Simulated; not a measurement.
Reactions of `CO[SiH2]CS`.

Gas-phase electronic energies from the program, PBE0-D4/def2-TZVP geometries. CCSD(T)/CBS adds triple-zeta CCSD(T) − MP2 to the extrapolated MP2 energy (def2 sets, frozen cores). This one scheme is used for every species. DFT in def2-TZVPP. For Se outer-core shells are correlated without core-valence functions, which leaves a few kJ/mol of doubt a bond. Scalar relativity is left out up to krypton. Each species was taken in one conformer, which may not be the lowest.

```json
{"reaction": "`CO[SiH2]CS` → `[SiH3]CS` + `C=O`", "PBE-D4 (eV)": "2.00", "ωB97M-V (eV)": "2.11", "CCSD(T)/CBS(def2) (eV)": "2.10"}
{"reaction": "`CO[SiH2]CS` + `SS` → `SC[SiH2]SS` + CH₃OH", "PBE-D4 (eV)": "0.31", "ωB97M-V (eV)": "0.44", "CCSD(T)/CBS(def2) (eV)": "0.40"}
{"reaction": "`CO[SiH2]CS` + BH₃ → `B[SiH2]CS` + CH₃OH", "PBE-D4 (eV)": "1.01", "ωB97M-V (eV)": "1.26", "CCSD(T)/CBS(def2) (eV)": "1.22"}
{"reaction": "`CO[SiH2]CS` → CH₃SH + `CO[SiH]`", "PBE-D4 (eV)": "1.81", "ωB97M-V (eV)": "1.82", "CCSD(T)/CBS(def2) (eV)": "1.90"}
{"reaction": "`CO[SiH2]CS` + H₂Se → `SC[SiH2][SeH]` + CH₃OH", "PBE-D4 (eV)": "0.27", "ωB97M-V (eV)": "0.40", "CCSD(T)/CBS(def2) (eV)": "0.35"}
{"reaction": "`CO[SiH2]CS` → `OCC[SiH2]S`", "PBE-D4 (eV)": "0.01", "ωB97M-V (eV)": "0.09", "CCSD(T)/CBS(def2) (eV)": "0.09"}
{"reaction": "`CO[SiH2]CS` + `F[SiH](F)S` → `CO[SiH2]S[SiH](F)F` + CH₃SH", "PBE-D4 (eV)": "-0.73", "ωB97M-V (eV)": "-0.73", "CCSD(T)/CBS(def2) (eV)": "-0.73"}
{"reaction": "`CO[SiH2]CS` → `CSC(O)[SiH3]`", "PBE-D4 (eV)": "1.30", "ωB97M-V (eV)": "1.47", "CCSD(T)/CBS(def2) (eV)": "1.47"}
{"reaction": "`CO[SiH2]CS` + H–F → `F[SiH2]CS` + CH₃OH", "PBE-D4 (eV)": "-0.40", "ωB97M-V (eV)": "-0.42", "CCSD(T)/CBS(def2) (eV)": "-0.38"}
{"reaction": "`CO[SiH2]CS` + H₂ → `[SiH3]CS` + CH₃OH", "PBE-D4 (eV)": "0.73", "ωB97M-V (eV)": "0.81", "CCSD(T)/CBS(def2) (eV)": "0.81"}
```

Largest T1 diagnostic: 0.015, for `CO[SiH]`.

Wall-clock times of runs on species here (2 to 13 atoms): PBE-D4/def2-TZVPP single point (19 runs), 0.1 to 5 s each on 2 to 4 threads, plus one NVIDIA H100 GPU for one of the runs; B97M-V/def2-TZVPP single point (15 runs), 0.15 to 18 s each on 2 to 4 threads; CCSD(T)/def2-TZVPP single point (19 runs), 0.1 s to 10 min each on 2 to 4 threads, plus one NVIDIA H100 GPU for one of the runs; PBE0-D4/def2-TZVP vibrational analysis (15 runs), 0.15 s to 3.8 min each on 2 to 4 threads. They ran on various AMD EPYC, Arm Neoverse and Intel Xeon processors (where recorded). Some hosts and some GPUs were shared, and the program was a development build.
